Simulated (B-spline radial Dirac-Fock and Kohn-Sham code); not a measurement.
Characteristic X-ray lines: No³⁸⁺

System: the No³⁸⁺ ion, configuration [Kr] 4d10 4f14 5s2 5p2.

Method: Dirac-Fock ΔSCF + Breit + QED. Computed with an atomic code on a B-spline grid. A line energy is the difference of two single-hole energies; the list is a selection of electric-dipole transitions between resolved j subshells. Electron correlation is not included.

```csv
line,energy (eV),wavelength (Å)
Kβ2',147838.8,0.083864
Kβ2'',147405.1,0.084111
Kβ1,143539.5,0.086376
Kβ3,142005.3,0.087310
Kα1,127365.9,0.097345
Kα2,120955.9,0.10250
L2-O1,27983.6,0.44306
Lγ3,27855.0,0.44511
Lγ2,27421.2,0.45215
Lγ1,27205.8,0.45573
Lγ5,26240.9,0.47248
Lβ3,23555.7,0.52635
Lβ1,23257.9,0.53308
Lβ4,22021.5,0.56301
Lβ7,21573.5,0.57471
Lβ2,20873.0,0.59399
Lβ15,20795.7,0.59620
Lη,20606.2,0.60168
Lβ6,19830.8,0.62521
Lα1,17135.4,0.72356
```
